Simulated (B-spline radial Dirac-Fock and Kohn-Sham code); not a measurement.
Internal conversion coefficients of Bk at 75.6 keV

Z = 97 (berkelium), transition energy 75.6 keV. Calculated with a radial B-spline solver, using a Dirac-Hartree-Slater potential of the neutral atom with a Latter tail (no hole, which puts coefficients of high multipoles low close above an edge), finite nucleus with surface currents. The K shell is not open to conversion at this energy. Subshells that would emit electrons below 1 keV are left out.

Input of the calculation (task.json; shells as n, l, electrons):

```json
{"items": [{
  "Z": 97,
  "q": 0,
  "cfg": [[1, 0, 2], [2, 0, 2], [2, 1, 6], [3, 0, 2], [3, 1, 6], [3, 2, 10], [4, 0, 2], [4, 1, 6], [4, 2, 10], [4, 3, 14], [5, 0, 2], [5, 1, 6], [5, 2, 10], [5, 3, 9], [6, 0, 2], [6, 1, 6], [7, 0, 2]],
  "A": 247,
  "rrms": 5.8153,
  "do": "conversion",
  "gamma": [75.6],
  "edges": {"L1": 25256.0, "L2": 24371.0, "L3": 19435.0, "M1": 6545.0, "M2": 6138.0, "M3": 4976.0, "M4": 4353.0, "M5": 4127.0, "N1": 1748.0, "N2": 1558.0, "N3": 1249.0, "N4": 955.0, "N5": 898.0, "N6": 511.0, "N7": 495.0, "O1": 399.0, "O2": 326.0, "O3": 237.0, "O4": 130.0, "O5": 117.0}
}]}
```

Run with: `python xray2_run.py task.json out`

```
subshell  electron energy (keV)        E1        E2       E3      M4        M5
      L1                  50.34    0.0843      1.51     39.3   15700    123000
      L2                  51.23    0.0744      32.3     1020    1930     17700
      L3                  56.16    0.0665      22.3      611  129000  2.14e+06
      M1                  69.05    0.0203     0.493     15.3    8000     89300
      M2                  69.46    0.0164      8.86      334    1020     12200
      M3                  70.62    0.0158      6.46      194   52900  1.11e+06
      M4                  71.25   0.00192     0.106     12.8    1040     27300
      M5                  71.47   0.00210    0.0540     20.3    5980    316000
      N1                  73.85   0.00568     0.148     4.82    2650     31800
      N2                  74.04   0.00440      2.49     97.6     331      4230
      N3                  74.35   0.00425      1.82     55.8   16200    359000
      N4                  74.64  0.000573    0.0331     4.12     359      9830
      N5                  74.70  0.000624    0.0163     6.59    2010    111000
      N6                  75.09  1.29e-05  0.000252   0.0140    5.52       379
      N7                  75.10  1.52e-05  0.000268  0.00669    2.72       974
   total                            0.302      77.9     2470  244000  4.50e+06
```

Task: For a pure M5 transition, what fraction of decays emits a photon?

Result: 1/(1 + α) = 2.22e-07 with the total α = 4.50e+06; the total includes the outer subshells that are not listed.
